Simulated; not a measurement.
Species: Er. Configuration: [Xe] 4f12 6s2.

All-electron calculation, scalar-relativistic Kohn-Sham, r2SCAN, spin-polarised, spherical densities, finite nucleus; open shells are filled with parallel spins first (spin-orbit coupling, left out, can overturn this in heavy ions); meta-GGA in the generalised Kohn-Sham scheme; Fermi nuclear charge, rms radius 5.2516 fm. Program: a radial shooting solver on a logarithmic mesh with Libxc functionals.

Energy parts (eV):
| part | energy |
|---|---|
| total | -356099.12 |
| kinetic | 386019.43 |
| electron-nucleus | -873904.68 |
| Hartree | 139354.14 |
| exchange-correlation | -7568.01 |

Orbitals (lengths in bohr, moments of r in powers of bohr; r(90%) holds 90 % of the orbital's charge):
| orbital | occ. | eigenvalue (eV) | r(90%) | <r^2> |
|---|---|---|---|---|
| 1s up | 1 | -57444.34 | 0.0369 | 0.0005681 |
| 1s down | 1 | -57444.34 | 0.0369 | 0.0005681 |
| 2s up | 1 | -9673.727 | 0.134 | 0.008833 |
| 2s down | 1 | -9673.724 | 0.134 | 0.008833 |
| 2p up | 3 | -8553.010 | 0.125 | 0.007189 |
| 2p down | 3 | -8553.002 | 0.125 | 0.007189 |
| 3s up | 1 | -2176.746 | 0.330 | 0.05790 |
| 3s down | 1 | -2175.624 | 0.330 | 0.05786 |
| 3p up | 3 | -1834.104 | 0.336 | 0.05835 |
| 3p down | 3 | -1832.981 | 0.335 | 0.05830 |
| 3d up | 5 | -1404.770 | 0.317 | 0.04877 |
| 3d down | 5 | -1403.909 | 0.317 | 0.04872 |
| 4s up | 1 | -435.0700 | 0.730 | 0.2916 |
| 4s down | 1 | -432.6922 | 0.730 | 0.2917 |
| 4p up | 3 | -321.8632 | 0.784 | 0.3305 |
| 4p down | 3 | -319.5021 | 0.784 | 0.3306 |
| 4d up | 5 | -169.5431 | 0.877 | 0.3958 |
| 4d down | 5 | -167.1895 | 0.878 | 0.3965 |
| 5s up | 1 | -53.9580 | 1.81 | 1.767 |
| 5s down | 1 | -52.9154 | 1.83 | 1.792 |
| 5p up | 3 | -27.7350 | 2.19 | 2.519 |
| 5p down | 3 | -27.0591 | 2.21 | 2.564 |
| 4f up | 7 | -4.0506 | 1.42 | 0.9227 |
| 6s up | 1 | -3.9535 | 6.01 | 18.66 |
| 6s down | 1 | -3.8847 | 6.08 | 19.14 |
| 4f down | 5 | -2.0040 | 1.50 | 1.032 |

The highest occupied level is 4f down at -2.004 eV. The density falls to 0.001 e/bohr^3 at r = 5.15 bohr. Spin moment in Bohr magnetons: 2. The electron density at the nucleus is 9.193e+05 e/bohr^3 (large components only). For comparison, the ionisation energy in NIST's Atomic Spectra Database is 6.108 eV (measured). In exact Kohn-Sham theory the highest level is minus the ionisation energy, but local and semilocal functionals leave it too shallow, through self-interaction and a potential that decays too fast; potentials with the right tail come closer.

Run time: the run behind this took 0.91 s (wall time) on one thread (processor not recorded).
